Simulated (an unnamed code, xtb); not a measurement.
## Two isomers of C4H12SSi

We compare a, `CCC[SiH2]SC`, a singlet, with b, `CCCC[SiH2]S`, a singlet. Both are isolated molecules in the gas phase, relaxed with PBE-D3(BJ)/def2-SVP; each stands in its lowest conformer found.

Estimate which is lower in electronic energy at CCSD(T)/def2-SVP + ΔMP2/def2-TZVPP, and by roughly how much.

The CCSD(T)/def2-SVP + ΔMP2/def2-TZVPP calculation puts structure b lower, by 0.160 eV.

The same difference at several levels:

```
                             level             geometry  E(b) − E(a) (eV)  departure from the last row (eV)  job, with rough time for the two
                          GFN2-xTB             GFN2-xTB              −0.267                            −0.106                      optimisation
                         HF/STO-3G             GFN2-xTB              +0.078                            +0.239              single point, 0.44 s
                r2SCAN-D4/def2-SVP             GFN2-xTB              −0.167                            −0.007               single point, 4.5 s
               PBE-D3(BJ)/def2-SVP  PBE-D3(BJ)/def2-SVP              −0.172                            −0.012                optimisation, 29 s
                       HF/def2-SVP  PBE-D3(BJ)/def2-SVP              −0.242                            −0.081           part of the CCSD(T) run
                      MP2/def2-SVP  PBE-D3(BJ)/def2-SVP              −0.231                            −0.071           part of the CCSD(T) run
                  CCSD(T)/def2-SVP  PBE-D3(BJ)/def2-SVP              −0.243                            −0.083                      single point
CCSD(T)/def2-SVP + ΔMP2/def2-TZVPP  PBE-D3(BJ)/def2-SVP              −0.160                                                  single point, 86 s
```

As drawn, b has 1 C–C, 1 S–H in place of 1 C–S, 1 C–H.

HF/STO-3G puts the two in the other order. The largest departure from CCSD(T)/def2-SVP + ΔMP2/def2-TZVPP is that of HF/STO-3G, 0.239 eV. The last row adds to CCSD(T) the change of the MP2 difference between the two basis sets, here +0.083 eV.

With thermal terms from frequencies at re-optimised GFN2-xTB minima (ideal gas, soft modes damped towards free rotors, one conformer each, 298.15 K, 1 atm): the zero-point term adds −0.039 eV; ΔH is −0.205 and ΔG −0.193 eV.

The correlated steps freeze 14 core orbitals. Codes used: unnamed code, xtb 6.7.1; the last row on 4 threads of Arm Neoverse V1 on a shared host.
